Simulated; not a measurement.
Question: Valence configurations of neutral flerovium (all share [Rn]). Calculated with a radial shooting solver on a logarithmic mesh with Libxc functionals: Dirac Kohn-Sham, LDA (Slater exchange, Perdew-Wang correlation), spin-unpolarised, spherical densities, finite nucleus; open shells are shared between the two j in proportion to 2j + 1; Fermi nuclear charge, rms radius 6.1 fm (estimated from 0.836 A^(1/3) + 0.57 fm). Order these by energy: 5f14 6d9.5 7s1 7p3.5; 5f14 6d10 7s2 7p2; 5f13 6d8 7s2 7p5; 5f13 6d10 7s2 7p3; 5f14 6d9.5 7s2 7p2.5; 5f14 6d10 7p4; 5f14 6d8 7s1 7p5; 5f12 6d10 7p6; 5f14 6d10 7s1 7p3; 5f14 6d9 7p5.

Answer: From the lowest, in eV above it: 5f14 6d10 7s2 7p2 0.000; 5f14 6d9.5 7s2 7p2.5 6.758; 5f14 6d10 7s1 7p3 11.645; 5f14 6d9.5 7s1 7p3.5 18.920; 5f14 6d10 7p4 23.882; 5f14 6d9 7p5 39.927; 5f14 6d8 7s1 7p5 43.884; 5f13 6d10 7s2 7p3 97.799; 5f13 6d8 7s2 7p5 134.79; 5f12 6d10 7p6 234.90. A standard periodic table (an extrapolation for this element) lists [Rn] 5f14 6d10 7s2 7p2 as the ground configuration; this level of theory agrees among the configurations tried. The energies are those of spherical spin-averaged densities, not of single terms.

Time and hardware: 10 timed runs behind this took 0.19 to 0.21 s of wall time each (median 0.2 s), on one thread (processor not recorded).
